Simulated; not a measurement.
Values are calculated unless marked as measured or tabulated.
Pa, 91 electrons, occupied as [Rn] 5f2 6d1 7s2 (the NIST ground configuration). Level of theory: scalar-relativistic Kohn-Sham, LDA (Slater exchange, Perdew-Wang correlation), spin-polarised, spherical densities, finite nucleus; open shells are filled with parallel spins first (spin-orbit coupling, left out, can overturn this in heavy ions); Fermi nuclear charge, rms radius 5.6995 fm (a radial shooting solver on a logarithmic mesh with Libxc functionals).

Normalised radial functions P(r) = r R(r), r in bohr:

```
   r/bohr * 6s down, o 5f up, + 6d up (the largest magnitude, 0.931, reaches the edge; | marks zero, & curves that meet)
0.0005508                             &*
0.0007585                             & *
 0.001045                             & *
 0.001438                             & *
 0.001997                             &  *
  0.00275                             &  *
 0.003787                             &   *
 0.005215                             &   *
 0.007182                             &  *
  0.00989                             &  *
  0.01362                             &*
  0.01876                            *&
  0.02604                         *   o+
  0.03586                       *     o+
  0.04938                         *   |o+
    0.068                             |*o+
  0.09365                             |  &   *
    0.129                             | +   o*
   0.1776                           *+|         o
   0.2446                  *     +    |           o
   0.3395                         &   |       o
   0.4676                            o| +          *
   0.6439               o             |      +     *
   0.8867       o             *       |     +
    1.221  *  o                    +  |
    1.682    *    o      +            |
    2.316            +   o*           |
    3.189             +        o   *  |
    4.427                  +       o  *
    6.097                       +    o*
    8.396                           + &
    11.56                             &
```

6s down: eigenvalue -45.109 eV, 5 radial nodes at r = 0.0157, 0.0644, 0.166, 0.365, 0.797 bohr, <r> = 1.51 bohr, 90 % of the charge inside 2.14 bohr. 5f up: eigenvalue -2.918 eV, 1 radial node at r = 0.449 bohr, <r> = 1.60 bohr, 90 % of the charge inside 2.66 bohr. 6d up: eigenvalue -2.788 eV, 3 radial nodes at r = 0.157, 0.423, 1.10 bohr, <r> = 3.25 bohr, 90 % of the charge inside 5.11 bohr.

The run behind this took 0.32 s on one thread (processor not recorded).
